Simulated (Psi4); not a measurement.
C₅H₉O₂ (SMILES [CH2]C(C)(C)C(=O)O), doublet, at a GFN2-xTB geometry.

Psi4 was given this input:
```
memory 2 GB

molecule {
0 2
C    -0.14725074   -1.57424884   -0.32227522
C    -0.49562174   -0.14581015   -0.38308174
C    -0.27526025    0.49487532   -1.74875836
C    -1.87333563    0.17270945    0.18811463
C     0.59990041    0.23113269    0.62417421
O     0.44461259    0.28549234    1.81990874
O     1.79485270    0.43797681    0.04123160
H    -0.56203303   -2.19821055    0.44562544
H     0.64155450   -1.96383193   -0.93702758
H    -0.35837082    1.57649780   -1.67579369
H    -1.03114639    0.13148862   -2.44101372
H     0.70753597    0.24738937   -2.13854323
H    -2.03841566    1.24727434    0.19469124
H    -2.64144344   -0.29952853   -0.41905745
H    -1.94900348   -0.19261650    1.20844066
H     2.46500752    0.59183325    0.72451441
}

set {
  basis def2-tzvp
  reference uks
}

energy('blyp')
print_variables()
```

Task: Predict the <S^2> from BLYP/def2-TZVP (Psi4).

Result: 0.754

Task: What number of basis functions does BLYP/def2-TZVP give?

Result: 271

Task: What total energy does BLYP/def2-TZVP give?

Result: -346.3589 Eh

Task: Predict the dipole moment from BLYP/def2-TZVP.

Result: 1.62 D

Task: Estimate the nuclear repulsion energy that BLYP/def2-TZVP returns for this input.

Result: 321.3075 Eh

These values belong to the state on which the SCF converged, which isn't shown to be the lowest.
